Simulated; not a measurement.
`CB(Cl)Cl` + CH₃SH → `CSB(Cl)Cl` + CH₄ at 400 K and 1 bar (ligand exchange at a B–C bond).

Gas-phase electronic energies from the program, PBE0-D4/def2-TZVP geometries. CCSD(T)/CBS adds triple-zeta CCSD(T) − MP2 to the extrapolated MP2 energy (def2 sets, frozen cores). This one scheme is used for every species. One conformer a species, not always the lowest.

```json
{"species": "`CB(Cl)Cl`", "CCSD(T)/CBS energy (Eh)": "-984.30310", "H − E (kJ/mol)": "137.6", "S (J/(mol·K))": "343.7"}
{"species": "CH₃SH", "CCSD(T)/CBS energy (Eh)": "-438.22835", "H − E (kJ/mol)": "138.7", "S (J/(mol·K))": "269.4"}
{"species": "`CSB(Cl)Cl`", "CCSD(T)/CBS energy (Eh)": "-1382.09730", "H − E (kJ/mol)": "150.9", "S (J/(mol·K))": "377.5"}
{"species": "CH₄", "CCSD(T)/CBS energy (Eh)": "-40.46206", "H − E (kJ/mol)": "131.3", "S (J/(mol·K))": "197.2"}
```

H − E and S are ideal-gas, rigid-rotor, harmonic terms from PBE0-D4/def2-TZVP, for one conformer and one mirror image of each species. 1 Eh = 2625.50 kJ/mol, R = 8.31446 J/(mol·K).

By hand: ΔE, ΔH, ΔS and ΔG.

ΔE = (-1382.09730) + (-40.46206) − (-984.30310) − (-438.22835) = -0.02791 Eh = -73.3 kJ/mol. Δ(H − E) = 150.9 + 131.3 − 137.6 − 138.7 = 5.9, so ΔH = -67.4 kJ/mol. ΔS = 377.5 + 197.2 − 343.7 − 269.4 = -38.4 J/(mol·K). ΔG = -67.4 − 400 × (-38.4)/1000 = -52.0 kJ/mol.

By hand: the equilibrium constant, and the temperature at which ΔG would vanish if ΔH and ΔS stayed fixed.

log₁₀ K = −ΔG/(RT ln 10) = 6.8. ΔG = 0 at ΔH/ΔS = 1755 K.

ΔH outweighs TΔS. A doubt of 5 kJ/mol in ΔE shifts log₁₀ K by 0.7 here. Other conformers and mirror images would add mixing entropy, several J/(mol·K) or more a flexible species. Modes under 60 cm⁻¹, often nearly free rotors, make the harmonic entropy too high. These are equilibria of isolated gas molecules and say nothing of rates. Largest T1 diagnostic: 0.012 (customary marks: 0.02 for closed shells, 0.045 for open ones).

Wall-clock times of runs on species here (5 to 8 atoms): PBE0-D4/def2-TZVP relaxation (4 runs), 0.85 to 51 s each; PBE0-D4/def2-TZVP vibrational analysis (4 runs), 1.7 to 97 s each. They ran on 2 to 4 threads of various Arm Neoverse and Intel Xeon processors (where recorded). Some hosts were shared, so the times are rough. The program was a development build.
